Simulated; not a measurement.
Input (PBE/def2-TZVPD):

Input:
```yaml
crystal:
  periodic: [false, false, false]
  atoms:
    - {symbol: Rb, position_ang: [-0.00000000, -0.00000000, -1.22824055]}
    - {symbol: Cl, position_ang: [0.00000000, 0.00000000, 2.67322944]}
basis:
  gaussian:
    orbitals: def2-TZVPD
hamiltonian:
  xc: {name: PBE}
total_charge: 1
magnetization: {spin_polarized: true, initial_magnetization: 1}
output: {forces: true}
```

End of the output:

```
WARN dft: RAYON_NUM_THREADS=1 ignored (pool sized by the plan → 1); use --threads N
Functional definition: PBE
integrals: 0.02 GiB planned
604 factors; their error is unknown
mean field: 0.21 GiB planned
mean field evaluation 1: about -13139.6746 eV, gradient 4.7e1 eV
mean field evaluation 2: about -12936.5223 eV, gradient 1.0e2 eV
mean field evaluation 4: about -13167.1667 eV, gradient 4.9e0 eV
mean field evaluation 8: about -13167.3055 eV, gradient 3.5e-2 eV
mean field evaluation 16: about -13167.3016 eV, gradient 1.3e-5 eV
mean field evaluation 32: about -13167.1247 eV, gradient 2.0e-2 eV
mean field -13167.30155871 eV, -483.8894071651 hartree, gradient 7.3e-6 eV, S^2 0.753049; 7 other end points of the search recorded, 0 dependent functions left out
the calculation of the forces begins
reference -13167.30161561 eV, -483.8894092561 hartree; 13, 12 occupied and 66, 67 virtual orbitals, 604 factors
Total energy: -13167.30161561 eV, -483.8894092561 hartree
Atom 0 at    -0.000000    -0.000000    -1.228241 Å, force    -0.000000     0.000000     0.087829 eV/Å
Atom 1 at     0.000000     0.000000     2.673229 Å, force    -0.000000    -0.000000    -0.087829 eV/Å
Dipole moment:     0.000000     0.000000    -1.045834 e Å
```
